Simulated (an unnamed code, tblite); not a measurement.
Forces on B₇C₂⁻ at its B3LYP-D4/def2-SVPD geometry. Charge -1, multiplicity 1.

The xTB rows come from tblite. The restricted singlet is unstable towards broken spin symmetry in Hartree–Fock (as tested in another run); at PBE-D4/def2-TZVPD this wasn't settled. Another isomer (singlet) lies 1.90 eV lower at PBE0-D4/def2-TZVPD; other spin states weren't run for this one.

GFN1-xTB (tblite), largest force 3.58 eV/Å:

```xyz
9
positions Å, forces eV/Å
B    -0.772   -0.552    1.117   -0.265   -0.526   -0.346
B     1.207    1.546   -0.256    0.765    0.641   -0.898
B    -0.205    0.617    1.962   -0.698   -0.413    1.197
B    -0.991   -1.458   -0.202   -0.037    0.295    0.757
B    -0.864   -1.959   -1.675   -0.731   -0.812    0.426
B     0.642    0.378   -1.105    0.232   -0.020   -0.740
B     0.807    1.703    1.292    0.752    1.520    1.057
C    -0.065   -0.826   -1.607    1.171    1.926    0.681
C     0.241    0.550    0.475   -1.187   -2.612   -2.133
```

GFN2-xTB (tblite), largest force 1.71 eV/Å:

```
B 0.093 -0.095 -0.480
B -0.025 -0.096 -0.134
B -0.074 -0.070 0.065
B -0.257 -0.328 0.055
B -0.518 -0.203 1.113
B 0.445 0.640 0.060
B 0.207 0.422 0.301
C 0.720 0.996 0.007
C -0.592 -1.266 -0.987
```

PBE-D4/def2-TZVPD (unnamed code), largest force 0.45 eV/Å:

```
B -0.042 -0.083 -0.047
B 0.087 0.091 -0.062
B -0.034 0.009 0.116
B 0.096 0.135 0.004
B -0.217 -0.293 0.012
B 0.008 -0.024 -0.077
B 0.047 0.094 0.066
C 0.200 0.361 0.185
C -0.145 -0.291 -0.198
```

Wall times with 9 atoms in the input: PBE-D4/def2-TZVPD single point in the unnamed code, 5 s on 4 threads, on Arm Neoverse V2. Each time covers all that its run computed. The hosts were shared with other jobs. The unnamed code was a development build.
